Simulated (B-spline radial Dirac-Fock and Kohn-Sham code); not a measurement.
X-ray lines that fill the 2p1/2 vacancy in Fm³⁺

System: fermium as Fm³⁺ in the configuration [Rn] 5f11, inside a Watson sphere of charge -3 and radius 2.2 Å (a model of the Madelung potential; inside it an electron's potential energy is raised by 19.6 eV).

Method: independent-particle radiative and Coulomb Auger rates from relativistic LDA hole-state orbitals, with Dirac-Fock energies. Computed with a radial finite-basis atomic code.

| line | multipole | energy (eV) | width (meV) | share (%) |
| --- | --- | --- | --- | --- |
| L2-M1 | E1 | 19426.0 | 137 | 2.14 |
| L2-M3 | E2 | 21225.7 | 8.17 | 0.127 |
| L2-M4 | E1 | 21886.3 | 4800 | 74.7 |
| L2-N1 | E1 | 24682.2 | 38.7 | 0.603 |
| L2-N3 | E2 | 25256.6 | 2.62 | 0.0408 |
| L2-N4 | E1 | 25569.4 | 1160 | 18.0 |
| L2-N6 | E2 | – | 8.95 | 0.139 |
| L2-O1 | E1 | 26184.0 | 10.8 | 0.169 |
| L2-O4 | E1 | 26487.6 | 256 | 3.98 |
| L2-P1 | E1 | 26579.6 | 2.25 | 0.0351 |

The listed lines hold 99.9 % of the radiative rate. A dash stands for an energy that rests on an unreliable hole state. The radiative width is 6.43 eV in the length form and 6.60 eV in the velocity form; the two differ because the transition energies are not eigenvalue differences of the potential that gave the orbitals.
